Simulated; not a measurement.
The numbers below are computed, except where a source is named.
Species: Md4+. Configuration: [Rn] 5f10 6d1 (not the ground configuration). Code: a radial shooting solver on a logarithmic mesh with Libxc functionals. Model: scalar-relativistic Kohn-Sham, PBE, spin-polarised, spherical densities, finite nucleus; open shells are filled with parallel spins first (spin-orbit coupling, left out, can overturn this in heavy ions); Fermi nuclear charge, rms radius 5.89 fm (estimated from 0.836 A^(1/3) + 0.57 fm).

Normalised radial functions P(r) = r R(r), r in bohr:

```
   r/bohr * 6s down, o 6p up, + 5f down (the largest magnitude, 1.05, reaches the edge; | marks zero, & curves that meet)
 0.001667                             &  *
 0.002609                             &   *
 0.004117                             +o  *
 0.006444                             +o  *
  0.01017                             + *o
  0.01591                           * +   o
  0.02491                        *    +    o
   0.0393                        *    |+ o
  0.06151                           o | +*
  0.09704                      o      |      +*
   0.1519                          *  |o           +
   0.2396                   *         |        o    +
   0.3751                        o  + |          *
   0.5918     +           o           |      *
   0.9262  + *                        |             o
    1.461       *      +              |                        o
    2.287                        *+   |         o
    3.609                            +*o
    5.648                             &
```

6s down: eigenvalue -110.59 eV, 5 radial nodes at r = 0.0129, 0.0542, 0.140, 0.305, 0.647 bohr, <r> = 1.19 bohr, 90 % of the charge inside 1.68 bohr. 6p up: eigenvalue -72.692 eV, 4 radial nodes at r = 0.0524, 0.149, 0.337, 0.742 bohr, <r> = 1.46 bohr, 90 % of the charge inside 2.08 bohr. 5f down: eigenvalue -56.477 eV, 1 radial node at r = 0.362 bohr, <r> = 0.978 bohr, 90 % of the charge inside 1.52 bohr.

Timing: the calculation behind this took 0.42 s of wall time on one thread (processor not recorded).
